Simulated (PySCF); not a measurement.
# ²⁹Si chemical shifts

Single conformer, no relativistic terms, isolated molecule, equivalent nuclei averaged. PBE0/pcSseg-1 with gauge-including orbitals; geometry from GFN2-xTB; PySCF 2.14.

Shieldings were converted by a linear fit to measured shifts: ²⁹Si: δ = 279.94 − 0.822σ (rms 8.9 ppm, 72 shifts, 25.8 ppm with the 6 outliers that the fit left out vs TMS, solution or neat liquid). Occasional misses reach two or three times the rms, and more in compound classes unlike the fitted ones.

Question: Give the ²⁹Si shifts of `CC(C)/C=N\N[SiH3]`, `CC(/C=N\[SiH3])=C\C=O`, `C=CN(CC)N[SiH3]`, `CO[C@@H]1[C@@H]([SiH3])[C@@H]1C#N`, `CCN1CCC[SiH2]1`.

Answer: 
```tsv
compound	environment	δ (ppm)
CC(C)/C=N\N[SiH3]	silicon bonded to N, 3 H	-54.4
CC(/C=N\[SiH3])=C\C=O	silicon bonded to N, 3 H	-62.2
C=CN(CC)N[SiH3]	silicon bonded to N, 3 H	-56.2
CO[C@@H]1[C@@H]([SiH3])[C@@H]1C#N	silicon bonded to C, 3 H	-60.5
CCN1CCC[SiH2]1	silicon bonded to C, N, 2 H, in a 5-membered ring	-33.1
```

Question: Order these by ²⁹Si shift, lowest first.
A. C#C[SiH2]CNC(C)=O
B. CC(C)/C=N\N[SiH3]
C. CC1([SiH2]N)CCC1

Answer: A (-77.9 ppm, silicon bonded to 2 C, 2 H), B (-54.4 ppm, silicon bonded to N, 3 H), C (-28.7 ppm, silicon bonded to C, N, 2 H).

Run times: 8 timed runs behind this (PBE0/pcSseg-1 NMR shielding; inputs of 17 to 20 atoms) needed 29 s to 1.9 min of wall time each (median 55 s), on one thread of various Arm Neoverse processors (where recorded). Some hosts were shared, so the times are rough.
